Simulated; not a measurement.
Numerical settings for neutral actinium, [Rn] 6d1 7s2. Calculated with a radial shooting solver on a logarithmic mesh with Libxc functionals: scalar-relativistic Kohn-Sham, BLYP, spin-polarised, spherical densities, finite nucleus; open shells are filled with parallel spins first (spin-orbit coupling, left out, can overturn this in heavy ions); Fermi nuclear charge, rms radius 5.6697 fm. The defaults (mesh step 0.008 in ln r, mesh end at 40 bohr or more with all orbitals vanishing there, Anderson mixing 0.5 over 9 steps, residual threshold near 1e-9 with the energy settled to 1e-9 hartree or 1e-11 of itself, here a cap of 52 iterations) give E = -25692.676 hartree and 6d at -2.213 eV in 15 iterations. Run on one thread of a shared host, so times are rough (Intel(R) Xeon(R) 6975P-C): 0.26 s of CPU time, 0.26 s wall, 15 iterations on 2440 mesh points. Changes against that run (0 stands for a change within the tolerance of the run):

setting                    iterations         converged  E (mhartree)  e(6d) (meV)  CPU (s)
mesh step in ln r 0.2               4                no      diverged            -     0.01
mesh step in ln r 0.05             13               yes        +0.312      -0.0131     0.05
mesh step in ln r 0.003            17               yes             0            0     0.72
mesh end (bohr) 12                 15               yes         +0.68        +49.1     0.24
mesh end (bohr) 5                  14  level above zero          +492    +5.92e+03     0.22
residual threshold 1e-16           52                no             0            0     0.46
residual threshold 1e-05           10               yes             0      -0.0082      0.2
mixing 0.01                        30               yes             0            0     0.47
linear mixing, mixing 0.5          30               yes             0            0     0.43
linear mixing, mixing 0.8          52               yes             0            0     0.79
mixing history 2                   19               yes             0            0      0.3
iteration cap 8                     8                no             0       +0.151     0.17

Settled on a wrong energy, with an occupied level pushed above zero by the early mesh end: mesh end (bohr) 5 (+0.492 hartree). Apart from these: no run marked as converged misses the energy by more than 1 mhartree. A mesh that ends early acts as a hard wall.
